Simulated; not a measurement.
Program: an electronic-structure code. Geometries: PBE0-D4/def2-TZVP. ΔE: electronic, gas phase. CBS: MP2 limit from def2 TZ/QZ plus the TZ coupled-cluster correction, frozen cores. Functionals use def2-TZVPP. B3LYP here is the variant with VWN-RPA as its local correlation; programs differ in this. Each species was taken in one conformer, which may not be the lowest.

Reaction (ligand exchange at the Si–O bond): `OC(O)(O)O[SiH3]` + `C=C[Si](N)(O)Cl` → `C=C[Si](N)(Cl)O[SiH3]` + `OC(O)(O)O`

```csv
level,ΔE (kJ/mol),difference from CCSD(T)/CBS
PBE-D4,-24.2,3.0
r2SCAN-D4,-25.7,1.5
PBE0-D4,-27.6,-0.4
B3LYP-D4,-28.8,-1.6
ωB97X-V,-26.5,0.7
ωB97M-V,-26.1,1.1
B2PLYP,-27.0,0.2
PBE,-23.0,4.2
r2SCAN,-25.0,2.2
PBE0,-26.2,1.0
B3LYP,-27.0,0.2
HF/def2-TZVPP,-33.7,-6.5
MP2/def2-TZVPP,-26.6,0.6
SCS-MP2/def2-TZVPP,-27.6,-0.4
CCSD/def2-TZVPP,-28.0,-0.8
CCSD(T)/def2-TZVPP,-26.7,0.5
HF/def2-QZVPP,-34.4,-7.2
MP2/def2-QZVPP,-27.2,0.0
SCS-MP2/def2-QZVPP,-28.1,-0.9
HF/CBS(def2),-34.5,-7.3
MP2/CBS(def2),-27.2,0.0
CCSD/CBS(def2),-28.6,-1.4
CCSD(T)/CBS,-27.2,0
```

Largest T1 diagnostic among the species: 0.012.

From PBE to PBE0 (25 % exact exchange), in def2-TZVPP and without D4, ΔE moves by −3.2 kJ/mol. In def2-TZVPP, CCSD(T) changes the Hartree–Fock value by +7.1 kJ/mol (the triples alone add +1.4 kJ/mol) and MP2 changes it by +7.1 kJ/mol.

CCSD(T)/CBS has its own doubt, a few kJ/mol and more with outer-core shells, so smaller differences from it don't rank the levels.

Wall times of runs on species here (9 to 15 atoms): PBE0-D4/def2-TZVPP single point (4 runs), 2.6 to 6 s each on 2 to 4 threads, plus one NVIDIA H100 GPU for 2 of the runs; PBE0-D4/def2-TZVP vibrational analysis, 2.4 min on 2 threads. They ran on various AMD EPYC and Arm Neoverse processors. The hosts and some GPUs were shared with other jobs. The program was a development build.
